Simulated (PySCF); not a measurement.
Radial density of Cm⁵²⁺ (curium, charge +52)

UHF, [Kr] 4d8, high-spin 3F determinant. Computed with PySCF 2.14 in an even-tempered Gaussian basis (17 s from 7.2 bohr⁻², ratio 2.5; 12 p from 9.3 bohr⁻², ratio 2.5; 8 d from 9.3 bohr⁻², ratio 2.5; 4 f from 44 bohr⁻², ratio 2.7; 3 g from 65 bohr⁻², ratio 2.7), with no relativity, point nucleus.

```tsv
r (bohr)	4πr²ρ (e/bohr)	4πr²(ρα − ρβ)
0.000313	0.7415	0.0000
0.000526	2.013	0.0000
0.000885	5.318	0.0000
0.00149	13.40	0.0000
0.00251	31.20	-0.0001
0.00421	63.70	-0.0001
0.00709	104.8	0.0000
0.0119	125.0	0.0031
0.0201	116.3	0.0435
0.0337	152.9	0.4143
0.0567	174.2	2.1655
0.0954	158.4	3.4219
0.161	119.3	0.0161
0.270	77.94	8.6980
0.454	20.35	2.1672
0.764	0.1454	0.0177
```

A non-relativistic calculation at this Z misses sizeable relativistic shifts. Spin-orbit coupling is strong in this species (close to jj coupling), so the high-spin LS determinant is a model state, not a physical level.
